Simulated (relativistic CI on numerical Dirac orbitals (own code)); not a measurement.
**Calculated levels, Mc⁹⁰⁺**

Computed by Dirac-Coulomb-Breit CI, KLI orbitals optimised for each configuration, QED by a radiative potential, unscaled Slater integrals (own radial code, finite nucleus).

Configurations in the expansion (outside the closed core [Ne]): 3s²3p⁶3d⁷, 3s²3p⁵3d⁸, 3s²3p⁴3d⁹, 3s3p⁶3d⁸, 3p⁶3d⁹, 3s²3p⁶3d⁶4s, 3s3p⁵3d⁹, 3s²3p⁶3d⁶4p, 3s²3p⁶3d⁶4d, 3s²3p⁴3d⁸4s, 3s²3p⁵3d⁷4s, 3s²3p⁶3d⁶4f, 3s²3p⁶3d⁵4s², 3s²3p⁴3d⁸4p, 3s²3p⁵3d⁷4p, 3s²3p⁶3d⁶5s. Levels of other configurations are missing.

| No. | Configuration | Term | J | E (eV) | % | Lifetime (s) | jj configuration (%) |
| --- | --- | --- | --- | --- | --- | --- | --- |
| 41 | 3s²3p⁵3d⁸ | ²D° | 3/2 | 1816.88 | 55 | 8.30e-14 | 3p3/2^3 3d3/2^3 3d5/2^5 (100) |
| 42 | 3s²3p⁵3d⁸ | ²F° | 5/2 | 1823.25 | 74 | 8.45e-14 | 3p3/2^3 3d3/2^3 3d5/2^5 (100) |
| 43 | 3s²3p⁵3d⁸ | ²P° | 1/2 | 1828.22 | 68 | 9.00e-14 | 3p3/2^3 3d3/2^3 3d5/2^5 (100) |
| 44 | 3s²3p⁵3d⁸ | ⁴D° | 3/2 | 2312.44 | 29 | 9.47e-14 | 3p3/2^3 3d3/2^2 3d5/2^6 (100) |
| 45 | 3s²3p⁵3d⁸ | ²G° | 7/2 | 2324.35 | 37 | 9.27e-14 | 3p3/2^3 3d3/2^2 3d5/2^6 (100) |
| 46 | 3s²3p⁵3d⁸ | ²D° | 5/2 | 2325.92 | 27 | 9.14e-14 | 3p3/2^3 3d3/2^2 3d5/2^6 (100) |
| 47 | 3s²3p⁵3d⁸ | ⁴D° | 1/2 | 2326.35 | 65 | 9.03e-14 | 3p3/2^3 3d3/2^2 3d5/2^6 (100) |
| 48 | 3s²3p⁵3d⁸ | ²P° | 3/2 | 2373.20 | 46 | 9.26e-14 | 3p3/2^3 3d3/2^2 3d5/2^6 (100) |
| 49 | 3s²3p⁴3d⁹ | ²F | 7/2 | 2407.35 | 50 | 7.04e-14 | 3p3/2^2 3d5/2^5 (100) |
| 50 | 3s²3p⁴3d⁹ | ⁴F | 9/2 | 2409.51 | 67 | 6.48e-14 | 3p3/2^2 3d5/2^5 (100) |
| 51 | 3s²3p⁴3d⁹ | ²P | 1/2 | 2429.54 | 69 | 5.65e-14 | 3p3/2^2 3d5/2^5 (100) |
| 52 | 3s²3p⁴3d⁹ | ²D | 5/2 | 2462.40 | 71 | 6.58e-14 | 3p3/2^2 3d5/2^5 (100) |
| 53 | 3s²3p⁴3d⁹ | ²P | 3/2 | 2475.89 | 47 | 3.80e-14 | 3p3/2^2 3d5/2^5 (100) |
| 54 | 3s²3p⁴3d⁹ | ²D | 5/2 | 2483.05 | 51 | 3.26e-14 | 3p3/2^2 3d5/2^5 (100) |
| 55 | 3s²3p⁴3d⁹ | ⁴P | 3/2 | 2983.83 | 28 | 4.51e-14 | 3p3/2^2 3d3/2^3 3d5/2^6 (100) |
| 56 | 3s²3p⁴3d⁹ | ²F | 7/2 | 2995.04 | 38 | 4.53e-14 | 3p3/2^2 3d3/2^3 3d5/2^6 (100) |
| 57 | 3s²3p⁴3d⁹ | ²F | 5/2 | 2998.17 | 33 | 4.45e-14 | 3p3/2^2 3d3/2^3 3d5/2^6 (100) |
| 58 | 3s²3p⁴3d⁹ | ⁴P | 1/2 | 2998.56 | 56 | 4.38e-14 | 3p3/2^2 3d3/2^3 3d5/2^6 (100) |
| 59 | 3s²3p⁴3d⁹ | ²D | 3/2 | 3036.00 | 72 | 4.33e-14 | 3p3/2^2 3d3/2^3 3d5/2^6 (100) |
| 60 | 3s²3p⁶3d⁶4s | ⁴F | 9/2 | 4340.46 | 43 | 6.08e-12 | 3d5/2^2 4s (100) |
| 61 | 3s²3p⁶3d⁶4s | ²F | 7/2 | 4347.23 | 32 | 2.38e-12 | 3d5/2^2 4s (100) |
| 62 | 3s²3p⁶3d⁶4s | ⁴P | 5/2 | 4359.02 | 34 | 4.11e-12 | 3d5/2^2 4s (100) |
| 63 | 3s²3p⁶3d⁶4s | ²D | 3/2 | 4362.87 | 34 | 2.73e-12 | 3d5/2^2 4s (100) |
| 64 | 3s²3p⁶3d⁶4s | ⁴P | 1/2 | 4399.50 | 41 | 3.37e-12 | 3d5/2^2 4s (99) |
| 65 | 3s²3p⁵3d⁸ | ⁴D° | 7/2 | 4478.85 | 44 | 3.05e-15 | 3p1/2 3p3/2^4 3d5/2^4 (100) |
| 66 | 3s²3p⁵3d⁸ | ²G° | 9/2 | 4492.73 | 43 | 2.87e-15 | 3p1/2 3p3/2^4 3d5/2^4 (100) |
| 67 | 3s²3p⁵3d⁸ | ²P° | 3/2 | 4500.00 | 30 | 3.01e-15 | 3p1/2 3p3/2^4 3d5/2^4 (100) |
| 68 | 3s²3p⁵3d⁸ | ²F° | 5/2 | 4507.64 | 39 | 2.91e-15 | 3p1/2 3p3/2^4 3d5/2^4 (100) |
| 69 | 3s²3p⁶3d⁶4p | ⁴D° | 7/2 | 4538.42 | 27 | 2.27e-12 | 3d5/2^2 4p1/2 (100) |
| 70 | 3s²3p⁶3d⁶4p | ²G° | 9/2 | 4540.55 | 26 | 1.66e-12 | 3d5/2^2 4p1/2 (100) |
| 71 | 3s²3p⁵3d⁸ | ²P° | 1/2 | 4545.61 | 68 | 2.96e-15 | 3p1/2 3p3/2^4 3d5/2^4 (99) |
| 72 | 3s²3p⁶3d⁶4p | ⁴P° | 3/2 | 4555.99 | 22 | 2.03e-12 | 3d5/2^2 4p1/2 (100) |
| 73 | 3s²3p⁶3d⁶4p | ²D° | 5/2 | 4557.18 | 25 | 1.69e-12 | 3d5/2^2 4p1/2 (100) |
| 74 | 3s²3p⁶3d⁶4p | ²P° | 1/2 | 4595.84 | 45 | 5.16e-13 | 3d5/2^2 4p1/2 (99) |
| 75 | 3s²3p⁶3d⁶4s | ⁶D | 9/2 | 4882.25 | 46 | 6.47e-12 | 3d3/2^3 3d5/2^3 4s (100) |
| 76 | 3s²3p⁶3d⁶4s | ⁶D | 7/2 | 4883.37 | 50 | 8.32e-12 | 3d3/2^3 3d5/2^3 4s (100) |
| 77 | 3s²3p⁶3d⁶4s | ⁴D | 7/2 | 4889.83 | 48 | 2.24e-12 | 3d3/2^3 3d5/2^3 4s (100) |
| 78 | 3s²3p⁶3d⁶4s | ⁴H | 13/2 | 4891.25 | 62 | 4.83e-12 | 3d3/2^3 3d5/2^3 4s (100) |
| 79 | 3s²3p⁶3d⁶4s | ⁴D | 5/2 | 4891.26 | 39 | 2.31e-12 | 3d3/2^3 3d5/2^3 4s (100) |
| 80 | 3s²3p⁶3d⁶4s | ⁴G | 11/2 | 4892.69 | 51 | 6.50e-12 | 3d3/2^3 3d5/2^3 4s (100) |
| 81 | 3s²3p⁶3d⁶4s | ⁴P | 3/2 | 4896.72 | 29 | 3.96e-12 | 3d3/2^3 3d5/2^3 4s (100) |
| 82 | 3s²3p⁶3d⁶4s | ²H | 11/2 | 4897.67 | 54 | 2.49e-12 | 3d3/2^3 3d5/2^3 4s (100) |
| 83 | 3s²3p⁶3d⁶4s | ⁴D | 1/2 | 4898.85 | 53 | 3.12e-12 | 3d3/2^3 3d5/2^3 4s (100) |
| 84 | 3s²3p⁶3d⁶4s | ²G | 9/2 | 4899.81 | 48 | 2.45e-12 | 3d3/2^3 3d5/2^3 4s (100) |
| 85 | 3s²3p⁶3d⁶4s | ⁴P | 5/2 | 4913.00 | 28 | 3.54e-12 | 3d3/2^3 3d5/2^3 4s (100) |
| 86 | 3s²3p⁶3d⁶4s | ⁴D | 7/2 | 4914.19 | 35 | 3.72e-12 | 3d3/2^3 3d5/2^3 4s (100) |
| 87 | 3s²3p⁶3d⁶4s | ⁴F | 3/2 | 4914.47 | 45 | 3.09e-12 | 3d3/2^3 3d5/2^3 4s (100) |
| 88 | 3s²3p⁶3d⁶4s | ²F | 5/2 | 4916.94 | 31 | 2.87e-12 | 3d3/2^3 3d5/2^3 4s (100) |
| 89 | 3s3p⁶3d⁸ | ⁴F | 9/2 | 4925.87 | 83 | 2.55e-15 | 3s 3d5/2^4 (100) |
| 90 | 3s²3p⁶3d⁶4s | ²S | 1/2 | 4930.31 | 45 | 3.24e-12 | 3d3/2^3 3d5/2^3 4s (99) |
| 91 | 3s²3p⁶3d⁶4s | ²G | 9/2 | 4939.58 | 57 | 3.31e-12 | 3d3/2^3 3d5/2^3 4s (100) |
| 92 | 3s²3p⁶3d⁶4s | ²G | 7/2 | 4941.46 | 45 | 3.75e-12 | 3d3/2^3 3d5/2^3 4s (100) |
| 93 | 3s²3p⁶3d⁶4s | ⁴P | 3/2 | 4944.43 | 62 | 5.54e-12 | 3d3/2^3 3d5/2^3 4s (100) |
| 94 | 3s²3p⁶3d⁶4s | ⁴F | 5/2 | 4944.95 | 29 | 4.03e-12 | 3d3/2^3 3d5/2^3 4s (100) |
| 95 | 3s²3p⁶3d⁶4s | ²F | 7/2 | 4945.05 | 55 | 2.74e-12 | 3d3/2^3 3d5/2^3 4s (100) |
| 96 | 3s²3p⁶3d⁶4s | ²F | 5/2 | 4947.78 | 46 | 2.69e-12 | 3d3/2^3 3d5/2^3 4s (100) |
| 97 | 3s²3p⁶3d⁶4s | ²P | 1/2 | 4949.33 | 55 | 2.43e-12 | 3d3/2^3 3d5/2^3 4s (100) |
| 98 | 3s²3p⁶3d⁶4s | ²D | 3/2 | 4950.15 | 44 | 2.35e-12 | 3d3/2^3 3d5/2^3 4s (100) |
| 99 | 3s3p⁶3d⁸ | ²D | 5/2 | 4952.76 | 47 | 2.56e-15 | 3s 3d5/2^4 (100) |
| 100 | 3s3p⁶3d⁸ | ²F | 7/2 | 4963.74 | 57 | 2.58e-15 | 3s 3d5/2^4 (99) |
| 101 | 3s3p⁶3d⁸ | ²D | 3/2 | 4973.12 | 50 | 2.57e-15 | 3s 3d5/2^4 (99) |
| 102 | 3s²3p⁵3d⁸ | ⁴G° | 7/2 | 4994.97 | 49 | 6.08e-15 | 3p1/2 3p3/2^4 3d3/2^3 3d5/2^5 (100) |
| 103 | 3s²3p⁵3d⁸ | ⁴F° | 5/2 | 4998.27 | 24 | 5.90e-15 | 3p1/2 3p3/2^4 3d3/2^3 3d5/2^5 (100) |
| 104 | 3s3p⁶3d⁸ | ²S | 1/2 | 5001.79 | 57 | 2.56e-15 | 3s 3d5/2^4 (100) |
| 105 | 3s²3p⁵3d⁸ | ⁴D° | 3/2 | 5008.89 | 40 | 6.02e-15 | 3p1/2 3p3/2^4 3d3/2^3 3d5/2^5 (100) |
| 106 | 3s²3p⁵3d⁸ | ⁴P° | 1/2 | 5015.38 | 50 | 6.10e-15 | 3p1/2 3p3/2^4 3d3/2^3 3d5/2^5 (100) |
| 107 | 3s²3p⁵3d⁸ | ²H° | 9/2 | 5017.13 | 60 | 6.23e-15 | 3p1/2 3p3/2^4 3d3/2^3 3d5/2^5 (100) |
| 108 | 3s²3p⁵3d⁸ | ²D° | 5/2 | 5066.64 | 30 | 2.59e-15 | 3p1/2 3p3/2^4 3d3/2^3 3d5/2^5 (100) |
| 109 | 3s²3p⁵3d⁸ | ²F° | 7/2 | 5075.38 | 52 | 2.57e-15 | 3p1/2 3p3/2^4 3d3/2^3 3d5/2^5 (99) |
| 110 | 3s²3p⁶3d⁶4p | ²G° | 7/2 | 5079.41 | 17 | 1.21e-13 | 3d3/2^3 3d5/2^3 4p1/2 (99) |

Energies count from the lowest computed level; ° marks odd parity; lifetimes are radiative, by E1, M1, E2, M2 decay to levels of this space only. Filled j subshells are mostly left out of the jj labels.

The mean weight of the leading LS term, summed over parents, in these 70 levels is 46 %, and that of the leading jj configuration (from the same eigenvectors) 100 %, so jj coupling describes them better and the LS labels are nominal.

At this charge energies of transitions that change n are usually good to better than 1 %, and those within a shell (Δn = 0) to a few per cent.

LS names give the leading component of a level, which can be under half, so a name can repeat, a term be missing and a line seem to break the LS rules.

Run time: the calculation behind this took 1.8 s of wall time on one thread (processor not recorded).
